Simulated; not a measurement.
The gradient vanishes at this geometry of W(CO).

```xyz
3

W      0.0114     0.0089    -1.6059
C     -0.0016    -0.0013     0.2280
O     -0.0098    -0.0077     1.3780
```
Charge 0, spin multiplicity 3.

Task: Is this stationary point a minimum or a saddle point for frozen-core MP2/def2-TZVP with def2 ECPs, unrestricted? Give the evidence from the Hessian.

Result: Minimum. Modes (cm⁻¹): 441, 441, 559, 2196. At this level the state lies 0.59 eV above the end found at multiplicity 7. <S²> of the reference determinant is 2.98 against 2.00 for a pure state, so the energy is that of a mixture of spin states. Spin–orbit coupling is left out, which matters for heavy atoms.
